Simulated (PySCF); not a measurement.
Numbering as in the mapped SMILES `[CH3:1][Si@@H:2]([SiH3:3])[PH2:4]`; H(Xn) means a hydrogen on atom n.

PySCF calculation with geometry from GFN2-xTB and PBE0/pcSseg-1 with gauge-including orbitals; relativity neglected, equivalent nuclei averaged, isolated molecule, a single conformation.

Chemical shifts δ = σref − σ; TMS for $^{13}$C and $^{1}$H and $^{29}$Si; H3PO4 for $^{31}$P, all at this level.

```tsv
atoms	nucleus	count	δ (ppm)
Si3	$^{29}$Si	1	-113.6
P4	$^{31}$P	1	?
H(P4)	$^{1}$H	2	1.07
H(Si2)	$^{1}$H	1	4.40
C1	$^{13}$C	1	2.1
Si2	$^{29}$Si	1	-53.8
H(C1)	$^{1}$H	3	0.41
H(Si3)	$^{1}$H	3	?
```

Question: Fill in the missing shifts.

Answer: 
- H(Si3): 3.44 ppm, hydrogen on a silicon bonded to Si
- P4: -278.1 ppm, phosphorus bonded to Si, 2 H

Shifts are as computed. Against solution values, carbons near 30 ppm lie about +3 ppm off and those near 130 ppm about +5 ppm (rms about the fit 2.1 ppm; single classes can miss by 10 ppm). Of 1328 compounds with measured shifts, 309 miss one by over three times the rms of a fit or turn the order of signals round; such compounds aren't used in these exercises. Signals without a measured value on file couldn't be tested in this way; 1H shifts scatter by 0.2 ppm about their fit, and single ones miss by 0.5 ppm. Experimental scales use liquid or dissolved standards, which lie at an offset from isolated H3PO4.

The PBE0/pcSseg-1 NMR shielding run behind this (13 atoms in its input) took 11 s on one thread of Arm Neoverse V1, with a peak memory of 0.8 GiB. The host was shared with other jobs, which can slow a run.
